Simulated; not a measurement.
The numbers below are computed, except where a source is named.
Ar II, configuration [Ne] 3s2 3p4 3d1 (not the ground configuration).

Code: a radial shooting solver on a logarithmic mesh with Libxc functionals. Model: Dirac Kohn-Sham, AM05, spin-unpolarised, spherical densities, point nucleus; open shells fill j = l - 1/2 first.

Energy parts (Ry):
total: -1053.35640
kinetic: 1059.23663
electron-nucleus: -2496.92774
Hartree: 442.14213
exchange-correlation: -57.80741

Orbitals (lengths in bohr, moments of r in powers of bohr; <r^-3> diverges for s and p1/2; r(max) is where P^2 peaks):
orbital,occ.,eigenvalue (Ry),<r^-3>,<r^4>,<1/r>,r(max),small-component weight
1s1/2,2,-230.0939,-,0.0002540,17.66,0.05617,4.10e-03
2s1/2,2,-23.11577,-,0.07449,3.555,0.3392,6.60e-04
2p1/2,2,-18.34930,-,0.06465,3.476,0.2794,6.40e-04
2p3/2,4,-18.18504,125.4,0.06608,3.446,0.2813,6.35e-04
3s1/2,2,-2.90855,-,7.269,1.030,1.156,1.19e-04
3p1/2,2,-1.83582,-,12.77,0.9047,1.241,9.63e-05
3p3/2,2,-1.82033,11.91,13.02,0.8992,1.247,9.55e-05
3d3/2,1,-0.41228,0.4562,193.8,0.5238,1.685,3.61e-05
3d5/2,0,-0.41174,0.4534,194.8,0.5231,1.688,3.60e-05

The highest occupied level is 3d3/2 at -5.609 eV. Summed over all electrons, <r^2> = 25.43 bohr^2, which gives a Langevin (diamagnetic) susceptibility term of -20.1 x 10^-6 cm^3/mol.

Timing: the run behind this took 0.1 s (wall time) on one thread (processor not recorded).
